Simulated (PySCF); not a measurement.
**How methods differ on the ionisation energy of Mt⁹⁹⁺**

Mt⁹⁹⁺ [Ne] (1S) → Mt¹⁰⁰⁺ [He] 2s2 2p5 (2P), as a difference of total energies. All numbers are calculated (PySCF 2.14, scalar relativity by spin-free X2C-1e, in an even-tempered Gaussian basis (17 s from 100 bohr⁻², ratio 2.2; 14 p from 130 bohr⁻², ratio 2.2; 5 d from 490 bohr⁻², ratio 2.4; 5 f from 740 bohr⁻², ratio 2.4; 4 g from 1100 bohr⁻², ratio 2.4)). Correlated levels: nothing frozen; virtual orbitals above 40 to 60 times the deepest correlated orbital energy dropped. The calculations carry no spin-orbit coupling.

| method | ionisation energy (eV) |
| --- | --- |
| UHF | 39160.9 |
| LDA | 39148.6 |
| PBE | 39153.3 |
| PBE0 | 39155.7 |
| B2PLYP | 39159.5 |
| MP2 (all electrons) | 39163.2 |
| SCS-MP2 (all electrons) | 39163.0 |

**Question.** Estimate what r2SCAN gives.

**Answer.** 39163.7 eV, closest to MP2 (all electrons) among the rows shown.

**Question.** Estimate what r2SCANh gives.

**Answer.** 39163.6 eV, closest to MP2 (all electrons) among the rows shown.

A first-order spin-orbit estimate (lowest level to lowest level, LS coupling) adds -2559.8 eV.

For this ion Breit and QED terms and the two-electron picture change, all absent here, outweigh the differences among the correlated methods.

For comparison: 36700 ± 500 eV (theoretical estimate listed by NIST; NIST Atomic Spectra Database, ionization energies).
